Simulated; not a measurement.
Geometry (Å), basis def2-TZVP:
```xyz
12

C      1.36564    -0.48075     0.00697
C      0.34921     0.62844     0.16811
F      0.71560     1.72068    -0.57423
F      0.34915     1.08169     1.45405
C     -1.07772     0.24500    -0.24120
O     -1.37222    -1.02536     0.27795
H      1.03570    -1.33891     0.58433
H      2.33202    -0.13766     0.36774
H      1.44074    -0.75043    -1.04207
H     -1.75873     1.01398     0.14597
H     -1.12000     0.25172    -1.34002
H     -2.30452    -1.21615     0.13326
```

Output of a run of the program:

```
Functional definition: B3LYP
integrals: 0.14 GiB planned
1267 factors; their error is unknown
mean field: 1.33 GiB planned
mean field evaluation 1: about -10685.3000 eV, gradient 7.0e1 eV
mean field evaluation 2: about -10679.1906 eV, gradient 9.0e1 eV
mean field evaluation 4: about -10694.4055 eV, gradient 3.8e0 eV
mean field evaluation 8: about -10694.4304 eV, gradient 6.4e-2 eV
mean field evaluation 16: about -10694.4251 eV, gradient 6.0e-4 eV
mean field -10694.42506705 eV, -393.0128722726 hartree, gradient 4.2e-5 eV, S^2 0.000000; 0 other end points of the search recorded, 0 dependent functions left out
the calculation of the forces begins
reference -10694.42530666 eV, -393.0128810781 hartree; 25, 25 occupied and 197, 197 virtual orbitals, 1267 factors
relax step   1: F+E_penalty+E_count = -10694.77174771 eV  Δ(F+E_penalty+E_count) = +0.000e0 eV  max|allowed force component| = 5.176e-1 eV/Å  Δτ_max = 0.0000 Å  (30 SCF iters, accepted)
these checks for a lower state are left out or cut short: starts, cluster_reference, orbital_swaps, neighbouring_geometries, increment
integrals: 0.14 GiB planned
1267 factors; their error is unknown
mean field: 1.33 GiB planned
mean field -10694.44570617 eV, -393.0136307461 hartree, gradient 1.8e-5 eV, S^2 0.000000; 0 other end points of the search recorded, 0 dependent functions left out
the calculation of the forces begins
reference -10694.44594624 eV, -393.0136395684 hartree; 25, 25 occupied and 197, 197 virtual orbitals, 1267 factors
relax step   2: F+E_penalty+E_count = -10694.79184371 eV  Δ(F+E_penalty+E_count) = -2.010e-2 eV  max|allowed force component| = 2.637e-1 eV/Å  Δτ_max = 0.0424 Å  (31 SCF iters, accepted)
these checks for a lower state are left out or cut short: starts, cluster_reference, orbital_swaps, neighbouring_geometries, increment
integrals: 0.14 GiB planned
1267 factors; their error is unknown
mean field: 1.33 GiB planned
mean field evaluation 32: about -10694.4550 eV, gradient 9.2e-3 eV
mean field -10694.45498547 eV, -393.0139717540 hartree, gradient 1.8e-5 eV, S^2 0.000000; 0 other end points of the search recorded, 0 dependent functions left out
the calculation of the forces begins
reference -10694.45522569 eV, -393.0139805819 hartree; 25, 25 occupied and 197, 197 virtual orbitals, 1267 factors
relax step   3: F+E_penalty+E_count = -10694.80078157 eV  Δ(F+E_penalty+E_count) = -8.938e-3 eV  max|allowed force component| = 6.170e-2 eV/Å  Δτ_max = 0.0613 Å  (31 SCF iters, accepted)
these checks for a lower state are left out or cut short: starts, cluster_reference, orbital_swaps, neighbouring_geometries, increment
integrals: 0.14 GiB planned
1267 factors; their error is unknown
mean field: 1.33 GiB planned
mean field -10694.45624841 eV, -393.0140181663 hartree, gradient 1.8e-5 eV, S^2 0.000000; 0 other end points of the search recorded, 0 dependent functions left out
the calculation of the forces begins
reference -10694.45648866 eV, -393.0140269952 hartree; 25, 25 occupied and 197, 197 virtual orbitals, 1267 factors
relax step   4: F+E_penalty+E_count = -10694.80209249 eV  Δ(F+E_penalty+E_count) = -1.311e-3 eV  max|allowed force component| = 5.252e-2 eV/Å  Δτ_max = 0.0258 Å  (32 SCF iters, accepted)
these checks for a lower state are left out or cut short: starts, cluster_reference, orbital_swaps, neighbouring_geometries, increment
integrals: 0.14 GiB planned
1267 factors; their error is unknown
mean field: 1.33 GiB planned
mean field -10694.45662135 eV, -393.0140318717 hartree, gradient 1.8e-5 eV, S^2 0.000000; 0 other end points of the search recorded, 0 dependent functions left out
the calculation of the forces begins
reference -10694.45686151 eV, -393.0140406972 hartree; 25, 25 occupied and 197, 197 virtual orbitals, 1267 factors
relax step   5: F+E_penalty+E_count = -10694.80256561 eV  Δ(F+E_penalty+E_count) = -4.731e-4 eV  max|allowed force component| = 2.242e-2 eV/Å  Δτ_max = 0.0277 Å  (30 SCF iters, accepted)
these checks for a lower state are left out or cut short: starts, cluster_reference, orbital_swaps, neighbouring_geometries, increment
integrals: 0.14 GiB planned
1267 factors; their error is unknown
mean field: 1.33 GiB planned
mean field -10694.45674720 eV, -393.0140364965 hartree, gradient 1.8e-5 eV, S^2 0.000000; 0 other end points of the search recorded, 0 dependent functions left out
the calculation of the forces begins
reference -10694.45698740 eV, -393.0140453238 hartree; 25, 25 occupied and 197, 197 virtual orbitals, 1267 factors
relax step   6: F+E_penalty+E_count = -10694.80268815 eV  Δ(F+E_penalty+E_count) = -1.225e-4 eV  max|allowed force component| = 8.460e-3 eV/Å  Δτ_max = 0.0062 Å  (32 SCF iters, accepted)
these checks for a lower state are left out or cut short: starts, cluster_reference, orbital_swaps, neighbouring_geometries, increment
integrals: 0.14 GiB planned
1267 factors; their error is unknown
mean field: 1.33 GiB planned
mean field -10694.45687811 eV, -393.0140413075 hartree, gradient 1.8e-5 eV, S^2 0.000000; 0 other end points of the search recorded, 0 dependent functions left out
the calculation of the forces begins
reference -10694.45711817 eV, -393.0140501294 hartree; 25, 25 occupied and 197, 197 virtual orbitals, 1267 factors
relax step   7: F+E_penalty+E_count = -10694.80277886 eV  Δ(F+E_penalty+E_count) = -9.070e-5 eV  max|allowed force component| = 5.352e-2 eV/Å  Δτ_max = 0.0182 Å  (31 SCF iters, accepted)
these checks for a lower state are left out or cut short: starts, cluster_reference, orbital_swaps, neighbouring_geometries, increment
integrals: 0.14 GiB planned
1267 factors; their error is unknown
mean field: 1.33 GiB planned
mean field evaluation 64: about -10694.4623 eV, gradient 1.2e-2 eV
mean field -10694.45692148 eV, -393.0140429012 hartree, gradient 1.8e-5 eV, S^2 0.000000; 0 other end points of the search recorded, 0 dependent functions left out
the calculation of the forces begins
reference -10694.45716139 eV, -393.0140517175 hartree; 25, 25 occupied and 197, 197 virtual orbitals, 1267 factors
relax step   8: F+E_penalty+E_count = -10694.80284556 eV  Δ(F+E_penalty+E_count) = -6.670e-5 eV  max|allowed force component| = 5.138e-2 eV/Å  Δτ_max = 0.0336 Å  (30 SCF iters, accepted)
these checks for a lower state are left out or cut short: starts, cluster_reference, orbital_swaps, neighbouring_geometries, increment
integrals: 0.14 GiB planned
1267 factors; their error is unknown
mean field: 1.33 GiB planned
mean field -10694.45694174 eV, -393.0140436457 hartree, gradient 1.8e-5 eV, S^2 0.000000; 0 other end points of the search recorded, 0 dependent functions left out
the calculation of the forces begins
reference -10694.45718167 eV, -393.0140524629 hartree; 25, 25 occupied and 197, 197 virtual orbitals, 1267 factors
relax step   9: F+E_penalty+E_count = -10694.80287966 eV  Δ(F+E_penalty+E_count) = -3.410e-5 eV  max|allowed force component| = 8.480e-3 eV/Å  Δτ_max = 0.0090 Å  (32 SCF iters, accepted)
these checks for a lower state are left out or cut short: starts, cluster_reference, orbital_swaps, neighbouring_geometries, increment
integrals: 0.14 GiB planned
1267 factors; their error is unknown
mean field: 1.33 GiB planned
mean field -10694.45694415 eV, -393.0140437343 hartree, gradient 1.8e-5 eV, S^2 0.000000; 0 other end points of the search recorded, 0 dependent functions left out
the calculation of the forces begins
reference -10694.45718403 eV, -393.0140525498 hartree; 25, 25 occupied and 197, 197 virtual orbitals, 1267 factors
relax step  10: F+E_penalty+E_count = -10694.80288686 eV  Δ(F+E_penalty+E_count) = -7.203e-6 eV  max|allowed force component| = 4.404e-3 eV/Å  Δτ_max = 0.0048 Å  (32 SCF iters, accepted)
these checks for a lower state are left out or cut short: starts, cluster_reference, orbital_swaps, neighbouring_geometries, increment
integrals: 0.14 GiB planned
1267 factors; their error is unknown
mean field: 1.33 GiB planned
mean field -10694.45694273 eV, -393.0140436819 hartree, gradient 1.8e-5 eV, S^2 0.000000; 0 other end points of the search recorded, 0 dependent functions left out
the calculation of the forces begins
reference -10694.45718255 eV, -393.0140524953 hartree; 25, 25 occupied and 197, 197 virtual orbitals, 1267 factors
relax step  11: F+E_penalty+E_count = -10694.80289216 eV  Δ(F+E_penalty+E_count) = -5.300e-6 eV  max|allowed force component| = 1.319e-3 eV/Å  Δτ_max = 0.0069 Å  (31 SCF iters, accepted)
these checks for a lower state are left out or cut short: starts, cluster_reference, orbital_swaps, neighbouring_geometries, increment
integrals: 0.14 GiB planned
1267 factors; their error is unknown
mean field: 1.33 GiB planned
mean field evaluation 96: about -10694.4569 eV, gradient 1.8e-5 eV
mean field -10694.45694542 eV, -393.0140437809 hartree, gradient 1.8e-5 eV, S^2 0.000000; 0 other end points of the search recorded, 0 dependent functions left out
the calculation of the forces begins
reference -10694.45718520 eV, -393.0140525926 hartree; 25, 25 occupied and 197, 197 virtual orbitals, 1267 factors
relax step  12: F+E_penalty+E_count = -10694.80289318 eV  Δ(F+E_penalty+E_count) = -1.016e-6 eV  max|allowed force component| = 1.712e-3 eV/Å  Δτ_max = 0.0052 Å  (32 SCF iters, accepted)
integrals: 0.14 GiB planned
1267 factors; their error is unknown
mean field: 1.33 GiB planned
mean field -10694.45694542 eV, -393.0140437809 hartree, gradient 1.8e-5 eV, S^2 0.000000; 1 other end points of the search recorded, 0 dependent functions left out
the calculation of the forces begins
reference -10694.45718520 eV, -393.0140525926 hartree; 25, 25 occupied and 197, 197 virtual orbitals, 1267 factors
Total energy: -10694.80313296 eV, -393.0267659382 hartree
Atom 0 at     1.388973    -0.462119    -0.013777 Å, force     0.000360     0.000312    -0.000231 eV/Å
Atom 1 at     0.333768     0.592976     0.179788 Å, force     0.000195    -0.001037     0.000715 eV/Å
Atom 2 at     0.685285     1.736369    -0.509881 Å, force    -0.000737    -0.000740     0.000179 eV/Å
Atom 3 at     0.289486     0.952613     1.505768 Å, force    -0.000166    -0.000004    -0.000473 eV/Å
Atom 4 at    -1.068530     0.227782    -0.278376 Å, force    -0.000720     0.001607    -0.000708 eV/Å
Atom 5 at    -1.431497    -1.002802     0.321801 Å, force    -0.000885    -0.000333     0.000219 eV/Å
Atom 6 at     1.112331    -1.358404     0.537213 Å, force    -0.000101     0.000090     0.000058 eV/Å
Atom 7 at     2.341861    -0.083019     0.352887 Å, force     0.000000    -0.000130    -0.000036 eV/Å
Atom 8 at     1.479779    -0.706456    -1.071632 Å, force     0.000111    -0.000068     0.000031 eV/Å
Atom 9 at    -1.731568     1.045498     0.018434 Å, force    -0.000074     0.000171     0.000014 eV/Å
Atom 10 at    -1.059296     0.157511    -1.371625 Å, force     0.000303    -0.000042     0.000109 eV/Å
Atom 11 at    -2.385735    -1.107719     0.270284 Å, force     0.001712     0.000174     0.000122 eV/Å
Dipole moment:    -0.329343    -0.265576    -0.291465 e Å
```

Problem. Write an input that produces this run.

Solution. Several could match; the one computed here: 
Input:
```yaml
crystal:
  periodic: [false, false, false]
  atoms:
    - {symbol: C, position_ang: [1.36563679, -0.48075462, 0.00697094]}
    - {symbol: C, position_ang: [0.34920949, 0.62843956, 0.16811346]}
    - {symbol: F, position_ang: [0.71559540, 1.72068058, -0.57423146]}
    - {symbol: F, position_ang: [0.34914891, 1.08168813, 1.45405230]}
    - {symbol: C, position_ang: [-1.07771802, 0.24499620, -0.24120055]}
    - {symbol: O, position_ang: [-1.37221606, -1.02535858, 0.27795056]}
    - {symbol: H, position_ang: [1.03570163, -1.33891453, 0.58433405]}
    - {symbol: H, position_ang: [2.33202026, -0.13766172, 0.36774174]}
    - {symbol: H, position_ang: [1.44073996, -0.75042842, -1.04206517]}
    - {symbol: H, position_ang: [-1.75873133, 1.01398159, 0.14597438]}
    - {symbol: H, position_ang: [-1.12000391, 0.25171548, -1.34001562]}
    - {symbol: H, position_ang: [-2.30452439, -1.21615389, 0.13325997]}
basis:
  gaussian:
    orbitals: def2-TZVP
hamiltonian:
  xc: b3lyp
  dispersion: d3bj
relax: {f_tol: 0.002, max_steps: 150}
```
